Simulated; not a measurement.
Reactions of CH$_{6}$Cl$_{2}$SSi$_{2}$, SMILES `C[SiH](Cl)S[SiH2]Cl`.

Calculated with an electronic-structure code (gas phase, PBE0-D4/def2-TZVP geometries, no zero-point term in ΔE). CCSD(T)/CBS is the MP2 limit (def2-TZVPP, def2-QZVPP) plus CCSD(T) − MP2 in def2-TZVPP, frozen cores. This one scheme is used for every species. Functionals use def2-TZVPP. B3LYP here is the variant with VWN-RPA as its local correlation; programs differ in this. Elements past krypton have def2 core potentials. For Ge, I outer-core shells are correlated without core-valence functions, which leaves a few kJ/mol of doubt a bond. Scalar relativity is left out up to krypton. One conformer a species, not always the lowest. Close contacts that the SMILES don't draw, and that count in the energies: Cl···B 2.25 Å in `B[SiH2][SiH](C)Cl`.

| reaction | ωB97M-V (kcal/mol) | MP2/CBS(def2) (kcal/mol) | B3LYP-D4 (kcal/mol) | ωB97X-V (kcal/mol) |
| --- | --- | --- | --- | --- |
| `C[SiH](Cl)S[SiH2]Cl` + `O[SiH2]OC=S` → `C[SiH](Cl)OC=S` + `O[SiH2]S[SiH2]Cl` | -0.1 | 0.8 | 0.2 | -0.1 |
| `C[SiH](Cl)S[SiH2]Cl` + `C#CC=C` → `C=C[SiH](Cl)S[SiH2]Cl` + `C#CC` | 2.6 | 3.1 | 3.4 | 2.5 |
| `C[SiH](Cl)S[SiH2]Cl` + `B[SiH2][SiH2]O` → `B[SiH2][SiH](C)Cl` + `O[SiH2]S[SiH2]Cl` | -2.6 | -2.2 | -0.3 | -1.1 |
| `C[SiH](Cl)S[SiH2]Cl` + `C[SiH2][SiH](C)F` → `C[SiH](F)[SiH2]Cl` + `C[SiH2]S[SiH](C)Cl` | -0.7 | -0.7 | -0.7 | -0.7 |
| `C[SiH](Cl)S[SiH2]Cl` + `O[SiH3]` → `C[SiH](Cl)[SiH2]O` + `S[SiH2]Cl` | 19.5 | 22.4 | 18.2 | 18.0 |
| `C[SiH](Cl)S[SiH2]Cl` + HI → `C[SiH](Cl)I` + `S[SiH2]Cl` | -3.7 | -5.2 | -3.2 | -3.8 |
| `C[SiH](Cl)S[SiH2]Cl` + `OC=S` → `C[SiH](Cl)OC=S` + `S[SiH2]Cl` | -5.9 | -4.5 | -6.1 | -6.1 |
| `C[SiH](Cl)S[SiH2]Cl` + `[NH2][GeH2][F]` → `C[NH][GeH2][F]` + `Cl[SiH2]S[SiH2]Cl` | 23.4 | 24.2 | 22.2 | 22.2 |
| `C[SiH](Cl)S[SiH2]Cl` + `BOC(C)F` → `C[SiH2]S[SiH](C)Cl` + `BOC(F)Cl` | 31.0 | 32.6 | 30.8 | 31.1 |
| `C[SiH](Cl)S[SiH2]Cl` + `C[SiH2][SiH](O)O` → `O[SiH](O)[SiH2]Cl` + `C[SiH2]S[SiH](C)Cl` | -0.8 | -0.7 | -0.9 | -0.9 |

(1) Give the CCSD(T)/CBS values in the same order. (An estimate is asked.)

Largest T1 diagnostic: 0.018, for `OC=S`.

Results:

(1) Computed: 0.3, 3.0, -1.0, -0.7, 19.2, -4.5, -5.9, 22.9, 31.9, -0.9 kcal/mol.

Wall times of runs on species here (2 to 15 atoms): PBE0-D4/def2-TZVPP single point (25 runs), 0.35 to 8 s each on 2 to 4 threads, plus one NVIDIA H100 GPU for 4 of the runs; wB97X-V/def2-TZVPP single point (25 runs), 0.9 to 15 s each on 2 to 4 threads, plus one NVIDIA H100 GPU for 4 of the runs; MP2/def2-QZVPP single point (21 runs), 2.5 to 41 s each on 2 to 4 threads, plus one NVIDIA H100 GPU for 7 of the runs; PBE0-D4/def2-TZVP vibrational analysis (14 runs), 3.6 s to 3.8 min each on 2 to 4 threads. They ran on various AMD EPYC, Arm Neoverse and Intel Xeon processors (where recorded). Some hosts and some GPUs were shared with other jobs. The program was a development build.
